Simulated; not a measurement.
Species: the oxygen ion O3+. Configuration: [He] 2s1 2p1 3p1 (not the ground configuration). Calculated with a radial shooting solver on a logarithmic mesh with Libxc functionals: scalar-relativistic Kohn-Sham, PBE, spin-polarised, spherical densities, point nucleus; open shells are filled with parallel spins first.

Local quantities along the radius. ELF = 1/(1 + alpha^2) is the electron localisation function; alpha = (tau - tau_W)/tau_unif compares the Pauli kinetic energy density with that of the uniform gas (summed over spins). tau is taken from the large components.

```
   r/bohr * ELF (the largest magnitude, 1, reaches the edge; | marks zero)
  0.01249 |                                                      *
  0.01562 |                                                      *
   0.0197 |                                                      *
  0.02465 |                                                      *
  0.03108 |                                                      *
  0.03889 |                                                      *
  0.04904 |                                                      *
  0.06135 |                                                      *
  0.07737 |                                                      *
   0.0968 |                                                      *
   0.1221 |                                                      *
   0.1527 |                                                      *
   0.1926 |                                                     *
    0.241 |                                               *
   0.3039 |                       *
   0.3802 |        *
   0.4794 |             *
   0.5998 |                               *
   0.7564 |                                           *
   0.9464 |                                           *
    1.193 |                       *
    1.493 |   *
    1.883 |   *
    2.356 |                *
    2.971 |                      *
    3.717 |              *
    4.687 |   *
    5.864 *
    7.396 *
```

On this mesh the ELF has minima near r = 0.43, 1.7 bohr, which separate the shells, and maxima near 0.85 (0.82), 3.0 (0.42).

Self-consistent cycle (total energy in hartree, residual of the potential): 1: -69.032207, 2e+00; 2: -69.079580, 1e+00; 3: -69.116328, 2e-02; 4: -69.116414, 2e-03; 5: -69.116415, 6e-04; 6: -69.116415, 4e-05; 7: -69.116415, 2e-06; 8: -69.116415, 1e-06; 9: -69.116415, 8e-08; 10: -69.116415, 4e-08; 11: -69.116415, 2e-08; 12: -69.116415, 1e-09.

The run behind this took 0.11 s on one thread (processor not recorded).
